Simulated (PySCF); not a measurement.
3-(3-methylthiophen-2-yl)pyridine (C10H9NS), SMILES Cc1ccsc1-c1cccnc1.

Geometry optimised at PBE0-D3(BJ)/def2-SVP. The values are those of a single conformer.

Two levels are set side by side: PBE/def2-SVP (PySCF) and B3LYP/def2-SVP (PySCF). Same geometry, gas phase. Differences are taken from unrounded values.

```
quantity                       PBE
---------------------------  -----
orbital gap (eV)              3.43
highest occupied level (eV)  -5.39
lowest empty level (eV)      -1.96
dipole moment (D)             1.88
mean polarisability (bohr³)  130.3
```

These are the PBE values. What does B3LYP give? (Estimate from the structure and the level; the computed values follow.)


| quantity | B3LYP | PBE minus B3LYP |
|---|---|---|
| orbital gap (eV) | 4.87 | -1.44 |
| highest occupied level (eV) | -6.14 | 0.75 |
| lowest empty level (eV) | -1.27 | -0.69 |
| dipole moment (D) | 1.91 | -0.03 |
| mean polarisability (bohr³) | 126.8 | 3.5 |

PBE's occupied levels lie high since its potential decays too fast outside the molecule; exact exchange lowers them and widens the gap. Differences between two approximate levels are no errors against the true value.

Rough cost on one machine, each run with all the roots and properties that it gave: B3LYP against PBE within a factor of 2.
